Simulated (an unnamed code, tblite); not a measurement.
Removing an electron: cyclo-(H2SiNMe)2 (C₂H₁₀N₂Si₂). Charge 0, multiplicity 1. Geometry: r2SCAN-D4/def2-SVP. The unnamed code, gas phase; energy differences of separate SCF runs; the oxidised species was run as a doublet alone.

```csv
atom,x (Å),y (Å),z (Å)
Si1,-0.328,0.782,0.944
H2,-0.030,0.548,2.397
H3,-1.070,2.084,0.866
N4,-1.066,-0.561,0.094
C5,-2.294,-1.298,0.283
Si6,0.317,-0.766,-0.961
H7,0.045,-0.592,-2.426
H8,1.067,-2.059,-0.817
N9,1.028,0.615,-0.150
C10,2.300,1.289,-0.276
H11,-2.565,-1.857,-0.628
H12,-3.141,-0.624,0.501
H13,-2.236,-2.032,1.110
H14,2.543,1.511,-1.331
H15,2.288,2.256,0.254
H16,3.142,0.703,0.141
```

The xTB rows come from tblite. Correlated methods freeze 14 core orbitals. The rows differ in basis, and correlated rows in double-zeta sets carry the largest basis error. In CCSD on the charge 1 doublet the largest single amplitude is 0.43, so its Hartree–Fock determinant may place the open shell otherwise than the density functionals do. HOMO above LUMO, or a gap near zero within one spin, warns that the state may not be the lowest or that an electron is smeared out.

Q: Estimate orbital energies and vertical ionisation energies at: GFN1-xTB; GFN2-xTB; PBE-D4/def2-TZVP; BLYP-D4/def2-TZVP; PBE0-D4/def2-TZVP; CCSD/def2-SVP; CCSD(T)/def2-SVP.

A: 
```csv
level,−HOMO (eV),vertical IE (eV),−LUMO (eV),HOMO–LUMO gap (eV),remarks
GFN1-xTB,10.29,13.09,5.25,5.04,–
GFN2-xTB,9.38,12.38,5.52,3.86,–
PBE-D4/def2-TZVP,5.20,8.03,1.33,3.87,gap within one spin near zero (+1 doublet)
BLYP-D4/def2-TZVP,5.05,7.94,1.17,3.88,–
PBE0-D4/def2-TZVP,6.52,8.30,0.47,6.05,–
CCSD/def2-SVP,–,8.32,–,–,large T1 (0.056) (+1 doublet)
CCSD(T)/def2-SVP,–,8.28,–,–,large T1 (0.056) (+1 doublet)
```

Relaxing the oxidised species (r2SCAN-D4/def2-SVP) changes its energy by -0.20 eV at PBE-D4/def2-TZVP, so the adiabatic ionisation energy to this nearest minimum is 7.83 eV. At PBE0-D4/def2-TZVP it is 8.13 eV.  Run but left out: HF/def2-SVP, MP2/def2-SVP (charge +1 doublet: a determinant that CCSD turns far, T1 0.056).  Raw xTB energy differences between charge states are shifted by several eV; the methods need an empirical correction for them.

Wall-clock times with 16 atoms in the input: BLYP-D4/def2-TZVP single point in the unnamed code (2 runs), 3.7 to 7.5 s each on 2 threads; CCSD(T)/def2-SVP single point in the unnamed code (2 runs), 7.5 s each on one NVIDIA H100 GPU, with 2 threads; PBE-D4/def2-TZVP single point in the unnamed code (3 runs), 4.8 to 7.5 s each on 2 threads; PBE0-D4/def2-TZVP single point in the unnamed code (2 runs), 6 to 24 s each on 2 threads. They ran on 2 threads of AMD EPYC 7R13, plus one NVIDIA H100 GPU for 2 of the runs. This isn't a like-for-like benchmark. The hosts and some GPUs were shared, so the times are rough. The unnamed code was a development build.
